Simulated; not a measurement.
CH$_{7}$FGeSi (`C[SiH2][GeH2][F]`), relaxed with RKS PBE-D4/def2-SVP in the Gaussian-basis code of the program from a rough embedded geometry. The force threshold is 0.03 eV/Å; the program also tests the step.

Charge 0, multiplicity 1.

Start:

```xyz
11

C     0.587   -0.988    1.171
Si    0.749    0.481    0.132
Ge   -1.098    0.596   -1.220
F    -1.296   -0.800   -2.236
H     0.546   -1.950    0.557
H    -0.306   -0.970    1.854
H     1.482   -1.093    1.861
H     1.907    0.384   -0.702
H     0.823    1.709    1.016
H    -2.391    0.742   -0.323
H    -1.004    1.889   -2.110
```

Problem. How much energy does the relaxation release, and in how many steps? (An estimate is asked.)

Solution. The program gave: 7.61 kcal/mol, in 16 steps, 1 of them rejected.

Problem. Which bonds change most? (Best estimate.)

Solution. Computed: Si2–Ge3 from 2.291 to 2.397 Å; C1–Si2 from 1.807 to 1.891 Å; Si2–H8 from 1.430 to 1.506 Å; Ge3–F4 from 1.738 to 1.778 Å.

Problem. Give the relaxed structure. (Best estimate.)

Solution. Computed: 
```xyz
11

C     0.625   -1.081    1.168
Si    0.766    0.551    0.225
Ge   -1.151    0.720   -1.203
F    -1.285   -0.909   -1.900
H     0.456   -1.906    0.448
H    -0.231   -1.057    1.872
H     1.547   -1.293    1.746
H     2.000    0.577   -0.638
H     0.813    1.741    1.149
H    -2.497    0.963   -0.456
H    -1.043    1.695   -2.411
```
